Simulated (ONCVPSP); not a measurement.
Plane-wave convergence, ONCV potential for Ra (Z = 88)

ONCVPSP 4.0.1 input, shortened (lines: element, Z, core and valence counts, functional; n l f; lmax; l rc ep ncon nbas qcut; lloc lpopt rc5 dvloc0; l nproj debl; icmod fcfact rcfact), PBEsol, scalar-relativistic:

```
  Ra 88.00   13    3  -116133      upf
    1    0    2.00
    2    0    2.00
    2    1    6.00
    3    0    2.00
    3    1    6.00
    3    2   10.00
    4    0    2.00
    4    1    6.00
    4    2   10.00
    4    3   14.00
    5    0    2.00
    5    1    6.00
    5    2   10.00
    6    0    2.00
    6    1    6.00
    7    0    2.00
    2
    0    2.96    0.00    3    6    5.20
    1    3.40    0.00    4    8    6.30
    2    3.72    0.15    3    6    3.20
    4    5    2.58    0.00
    0    2    0.70
    1    1    3.40
    2    1    1.10
    0    0.00    0.00
```

In the d channel the program set the typed energies aside and used 0.050 Ha.

Q: For each optimised wave give the share of its norm inside rc, the residual kinetic energy above qcut (Ha) and the cutoffs (Ha) for errors of 10, 1, 0.1 and 0.01 mHa per electron.

A:

| wave | norm inside rc | residual KE | 10 mHa | 1 mHa | 0.1 mHa | 0.01 mHa |
| --- | --- | --- | --- | --- | --- | --- |
| 6s | 0.978 | 6.6e-08 | 4.5 | 6.6 | 8.2 | 9.3 |
| 7s | 0.108 | 4.6e-09 | 2.0 | 6.3 | 8.3 | 9.9 |
| 6p | 0.948 | 1.9e-09 | 2.7 | 4.0 | 10.6 | 13.4 |
| d projector 1 | 0.106 | 5.7e-07 | 1.6 | 2.7 | 3.6 | 4.3 |

The occupied waves need 6.6 Ha and 11 Ha for 1 and 0.1 mHa.

The ONCVPSP run behind this needed 5.2 s of wall time on one thread (processor not recorded).
